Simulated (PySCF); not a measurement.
Intended: C₄H₅ (SMILES C1[C@]2C[C@H]12), doublet, at a GFN2-xTB geometry, MP2/6-31G run with PySCF.

The PySCF input:
```python
from pyscf import gto, scf, mp

mol = gto.Mole()
mol.atom = '''
    C     0.036436    1.135232    0.300912
    C     0.063321   -1.140754    0.274404
    C     0.784348    0.013059   -0.325761
    C    -0.657227   -0.002615   -0.442038
    H    -0.059110    1.197184    1.381706
    H     0.070776    2.094855   -0.195781
    H    -0.030438   -1.230098    1.353436
    H     0.120179   -2.087472   -0.244492
    H    -1.462673   -0.004000   -1.139967
'''
mol.basis = '6-31g'
mol.charge = 0
mol.spin = 1
mol.verbose = 4
mol.build()

mf = scf.UHF(mol)
mf.max_cycles = 200
mf.conv_tol = 1e-2
mf.kernel()

pt = mp.MP2(mf)
pt.kernel()
print('E(MP2) = %.10f' % pt.e_tot)
```

What the program printed (banner, timings and long lists left out):

```
PySCF version 2.14.0

[INPUT] verbose = 4
[INPUT] num. atoms = 9
[INPUT] num. electrons = 29
[INPUT] charge = 0
[INPUT] spin (= nelec alpha-beta = 2S) = 1
[INPUT] symmetry False subgroup None
[INPUT] Mole.unit = angstrom
[INPUT] Symbol           X                Y                Z      unit          X                Y                Z       unit  Magmom
[INPUT]  1 C      0.036436000000   1.135232000000   0.300912000000 AA    0.068854061075   2.145277567842   0.568641267595 Bohr   0.0
[INPUT]  2 C      0.063321000000  -1.140754000000   0.274404000000 AA    0.119659347934  -2.155712635502   0.518548407485 Bohr   0.0
[INPUT]  3 C      0.784348000000   0.013059000000  -0.325761000000 AA    1.482202906350   0.024677933461  -0.615599072064 Bohr   0.0
[INPUT]  4 C     -0.657227000000  -0.002615000000  -0.442038000000 AA   -1.241979031670  -0.004941633816  -0.835330756650 Bohr   0.0
[INPUT]  5 H     -0.059110000000   1.197184000000   1.381706000000 AA   -0.111701711223   2.262349880711   2.611045924668 Bohr   0.0
[INPUT]  6 H      0.070776000000   2.094855000000  -0.195781000000 AA    0.133747256192   3.958702220676  -0.369972470393 Bohr   0.0
[INPUT]  7 H     -0.030438000000  -1.230098000000   1.353436000000 AA   -0.057519483780  -2.324548326375   2.557623367127 Bohr   0.0
[INPUT]  8 H      0.120179000000  -2.087472000000  -0.244492000000 AA    0.227105395924  -3.944750372698  -0.462022919647 Bohr   0.0
[INPUT]  9 H     -1.462673000000  -0.004000000000  -1.139967000000 AA   -2.764051379796  -0.007558904498  -2.154225421042 Bohr   0.0

nuclear repulsion = 108.527192184863
number of shells = 30
number of NR pGTOs = 108
number of NR cGTOs = 46
basis = 6-31g
ecp = {}

******** <class 'pyscf.scf.uhf.UHF'> ********
method = UHF
initial guess = minao
damping factor = 0
level_shift factor = 0
DIIS = <class 'pyscf.scf.diis.CDIIS'>
diis_start_cycle = 1
diis_space = 8
diis_damp = 0
SCF conv_tol = 0.01
SCF conv_tol_grad = None
SCF max_cycles = 50
direct_scf = True
direct_scf_tol = 1e-13
number electrons alpha = 15  beta = 14
<class 'pyscf.scf.uhf.UHF'> does not have attributes  max_cycles
Set gradient conv threshold to 0.1
init E= -155.443613934715

cycle= 1 E= -154.065597217822  delta_E= 1.38  |g|= 0.239  |ddm|= 2.04
cycle= 2 E= -154.117240907056  delta_E= -0.0516  |g|= 0.108  |ddm|= 0.461
cycle= 3 E= -154.126639432443  delta_E= -0.0094  |g|= 0.043  |ddm|= 0.171
Extra cycle  E= -154.12976922331  delta_E= -0.00313  |g|= 0.0278  |ddm|= 0.0871
converged SCF energy = -154.12976922331  <S^2> = 0.75429146  2S+1 = 2.0042869

******** <class 'pyscf.mp.ump2.UMP2'> ********
nocc = (np.int64(15), np.int64(14)), nmo = (46, 46)
E(UMP2) = -154.475954787587  E_corr = -0.346185564276737
E(SCS-UMP2) = -154.475231196302  E_corr = -0.34546197299156
E_corr(same-spin) = -0.0807238893929133
E_corr(oppo-spin) = -0.265461674883824
E(MP2) = -154.4759547876
```

Task: Find the mistake and give the fix.

Result: mf.max_cycles is no attribute (max_cycle is), and conv_tol is loose. The run ends without an error, but with the wrong result: -154.47595 Eh against -154.47454 Eh for the correct input (-0.88 kcal/mol). Signs: <S^2> 0.75 in place of 0.76; MP2 correlation energy -0.3462 Eh in place of -0.3423 Eh. Mend: drop both lines.
```diff
 mf = scf.UHF(mol)
-mf.max_cycles = 200
-mf.conv_tol = 1e-2
 mf.kernel()
```
